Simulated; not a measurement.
```yaml
crystal:
  periodic: [false, false, false]
  atoms:
    - {symbol: C, position_ang: [-0.999080, 0.289020, 1.293691]}
    - {symbol: C, position_ang: [-0.443886, 0.761444, -0.161226]}
    - {symbol: Ga, position_ang: [0.789136, -0.633753, -1.023219]}
    - {symbol: D, position_ang: [0.918414, -2.263717, 0.112385]}
    - {symbol: Br, position_ang: [2.271651, -0.043403, -2.220061]}
    - {symbol: H, position_ang: [-1.896204, -0.371673, 0.536953]}
    - {symbol: H, position_ang: [-0.596288, -0.030581, 1.858493]}
    - {symbol: H, position_ang: [-1.880511, 1.489621, 1.524674]}
    - {symbol: H, position_ang: [-0.693080, 1.483422, -0.778011]}
    - {symbol: H, position_ang: [0.493718, 1.757179, 0.262777]}
    - {symbol: H, position_ang: [1.940440, -2.980258, -0.826565]}
basis:
  gaussian: {orbitals: aug-cc-pVTZ}
hamiltonian: {xc: {name: revPBE0}, pseudopotentials: {relativity: none}}
output: {forces: true}
```

```sh
$ dft run in.yaml --threads 4 --pin off --events-out ev --progress --plain --max-ram 10444MiB
```

Output, abridged:

```
Error: YAML parse error: error: line 7 column 16: `D` is not an element symbol (H … Og, case-exact)
 --> <input>:7:16
5 |     - {symbol: C, position_ang: [-0.443886, 0.761444, -0.161226]}
6 |     - {symbol: Ga, position_ang: [0.789136, -0.633753, -1.023219]}
7 |     - {symbol: D, position_ang: [0.918414, -2.263717, 0.112385]}
8 |     - {symbol: Br, position_ang: [2.271651, -0.043403, -2.220061]}
9 |     - {symbol: H, position_ang: [-1.896204, -0.371673, 0.536953]}
```

(1) What is wrong with this run?

Answers

(1) An element symbol is wrong. The program refused the input.
